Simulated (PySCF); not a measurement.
Isomers of CH3F3SeSi. The calculation used PBE0-D3(BJ)/def2-SVP geometry optimisation, gas phase in PySCF 2.14.0. Energies are electronic, without zero-point or thermal terms, for one conformer each. No frequencies were run at this level. Point groups hold within 0.08 Å.

**Question.** Order them by energy at this level, lowest first, and give relative energies in kcal/mol.
A. `FC(F)(F)[Se][SiH3]`
B. `[F:1][C:2]([F:3])([F:4])[SiH2:5][SeH:6]` with C2–Si5–Se6–H -66°

**Answer.** B (0.0), A (7.6).

As drawn, the lower has an Si–C bond, which the higher lacks.

```
             SMILES       E (Eh)  E rel (kcal/mol)  dipole (D)  point group       A, B, C (MHz)
FC(F)(F)[SiH2][SeH]  -3029.14007               0.0        1.61            –  3949, 842.5, 802.6
 FC(F)(F)[Se][SiH3]  -3029.12798               7.6        1.65      near Cs    2810, 1421, 1142
```

**Question.** How do the relative energies change in single points at B3LYP/pcSseg-2 (no added dispersion term) on the same geometries?

**Answer.** 
```tsv
SMILES	PBE0-D3(BJ)/def2-SVP (kcal/mol)	B3LYP/pcSseg-2 (kcal/mol)	shift
FC(F)(F)[SiH2][SeH]	0.0	0.0	0.0
FC(F)(F)[Se][SiH3]	7.6	8.4	+0.8
```

Each column counts from its own lowest isomer. The order is unchanged; the largest shift is 0.8 kcal/mol.

Wall time of the runs with 9 atoms in the input: B3LYP/pcSseg-2 NMR shielding (2 runs), 45 s each; PBE0-D3(BJ)/def2-SVP geometry optimisation (2 runs), 32 to 95 s each. They ran on one thread of Arm Neoverse V1 or Intel Xeon Platinum 8488C. The times give a sense of scale, and aren't a controlled comparison. The hosts were shared with other jobs.
